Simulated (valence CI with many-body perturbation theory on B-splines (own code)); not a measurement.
## Bk58+: magnetic and hyperfine properties of the levels

Level of theory: valence CI with perturbative core correlation (CI+MBPT): three valence electrons over a frozen Dirac-Fock core [Kr], a basis of 7 s, 7 p, 8 d, 6 f, 4 g, 1 h functions for each j, with the one-electron correlation potential Σ1 (screened to all orders), the two-electron term Σ2, the three-electron term Σ3, Breit, model QED; selected single and double excitations, second order for the rest, scaled by the run's own slope (own B-spline code, finite nucleus).

The last digits are not significant, and no measured levels were compared; by estimate large intervals hold to a few tenths of a per cent, small ones and those within an open d or f shell to about a per cent. Excitations out of the core, of the other parity, are not computed and may begin above about 199 eV (a cautious bound); beyond it only levels of the ground parity were kept, without lifetimes.

A/g_I is the dipole constant over the nuclear g factor μ/I (μ in nuclear magnetons, uniformly magnetised nucleus), B/Q the quadrupole constant per barn. Both hold the static response of the core; the bare values leave it out. Large factors of s and p1/2 electrons are usually good to 5 to 10 %; those of open d and f shells near neutrality can be off by tens of per cent, and small factors of p3/2, d and f electrons come from cancelling terms and can be off by a factor of two or in sign, in half-filled shells by more. B is blank for J = 1/2, where it vanishes, and for nearly pure S terms. Energies count from the lowest level.

Levels are named by their leading jj configuration (3d3/2^4 stands for four electrons in 3d with j = 3/2), which in mixed levels can hold well under half, so a name can repeat and another be missing. Letters in brackets count levels of one name in rising energy.

```csv
Level,E (cm⁻¹),g,A/g_I (MHz),A/g_I bare,B/Q (MHz/b),B/Q bare
(4d3/2^3) J=3/2,0,0.754,86400,84400,-63300,-61600
(4d3/2^2 4d5/2) J=5/2 [a],583540,1.060,47500,47600,-34400,-33500
(4d3/2^2 4d5/2) J=3/2,608460,1.153,37400,38100,-8030,-7740
(4d3/2^2 4d5/2) J=9/2,631910,1.023,54500,54400,66400,63900
(4d3/2^2 4d5/2) J=7/2,633990,1.030,52900,52800,27600,26600
(4d3/2^2 4d5/2) J=1/2,634680,1.775,-44300,-39500,,
(4d3/2^2 4d5/2) J=5/2 [b],745870,1.202,31500,32600,106000,102000
(4d3/2 4d5/2^2) J=7/2 [a],1207200,1.138,36300,36800,-13300,-13000
(4d3/2 4d5/2^2) J=9/2,1232600,1.128,39700,40200,13900,13100
(4d3/2 4d5/2^2) J=3/2 [a],1251600,1.094,45800,46100,-57000,-55100
(4d3/2 4d5/2^2) J=1/2,1266100,1.545,-23100,-20000,,
(4d3/2 4d5/2^2) J=5/2 [a],1267000,1.333,8470,10300,62900,60700
(4d3/2 4d5/2^2) J=11/2,1276200,1.082,45500,45700,122000,118000
(4d3/2 4d5/2^2) J=7/2 [b],1314200,1.075,47500,47700,25200,24600
(4d3/2 4d5/2^2) J=5/2 [b],1315800,1.071,49400,49600,-22400,-21600
(4d3/2 4d5/2^2) J=3/2 [b],1409600,0.849,79500,78300,82000,79400
(4d5/2^3) J=9/2,1856400,1.175,31000,31800,4320,4190
(4d5/2^3) J=3/2,1915400,1.170,31300,32100,1560,1480
(4d5/2^3) J=5/2,1961400,1.176,31000,31800,3980,3860
```

Cost: the run behind this took 37 s of wall time on one thread of Intel Xeon at 2.3 GHz. The host was shared with other jobs.
